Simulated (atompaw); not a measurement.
# LDA (PW92) PAW (atompaw) dataset for erbium (Er), non-relativistic all-electron reference.

atompaw 4.2.0.5 input, output lines left out:

```
Er 68
LDA-PW loggrid 2001 logderivrange -5 5 251
6 6 5 4 0 0
6 0 1.5
6 1 0
5 2 0
4 3 12
0 0 0
c
c
c
c
v
v
c
c
c
v
v
c
c
v
v
3
3.00 2.35 2.35 1.70
n
n
y
0.5
n
y
-0.45
n
custom rrkj gramschmidtortho sinc
4 0.5 troulliermartins
1.65
2.55
2.00
2.20
3.00
3.00
1.30
1.30
```

All-electron outer shells of the reference configuration (LDA (PW92), non-relativistic, ld1.x):

| shell | level (eV) | outermost node (bohr) | outermost maximum (bohr) |
| --- | --- | --- | --- |
| 4p | -297.44 | 0.28 | 0.51 |
| 4d | -169.77 | 0.25 | 0.51 |
| 5s | -47.01 | 0.65 | 1.20 |
| 5p | -28.47 | 0.67 | 1.32 |
| 4f | -10.61 | – | 0.50 |
| 6s | -6.07 | 1.64 | 3.47 |
| 5d | -4.56 | 0.73 | 1.97 |
| 6p | -3.42 | 1.91 | 4.45 |

Problem. Estimate the cutoffs (Ry, on a coarse ladder) from which the occupation-weighted sum of valence levels, in a spherical-Bessel basis at the reference potential, stays within 10 and 1 mRy of its value at 400 Ry.

Solution. 110 Ry and 180 Ry.

Problem. Does the potential have ghost states?

Solution. No extra level below or beside the all-electron valence levels (s, p, d, f tested).

Problem. Is the overlap operator S = 1 + Σ q|β⟩⟨β| positive definite (Bessel basis up to 400 Ry)?

Solution. Yes: its lowest eigenvalue is 0.09 (s channel).

Problem. Which valence shell sets the plane-wave cutoff?

Solution. 4f: its level needs 110 Ry to come within 1 mRy, against 21 Ry for 5p.

Timing: the atompaw run behind this took 0.84 s of wall time on one thread (processor not recorded).
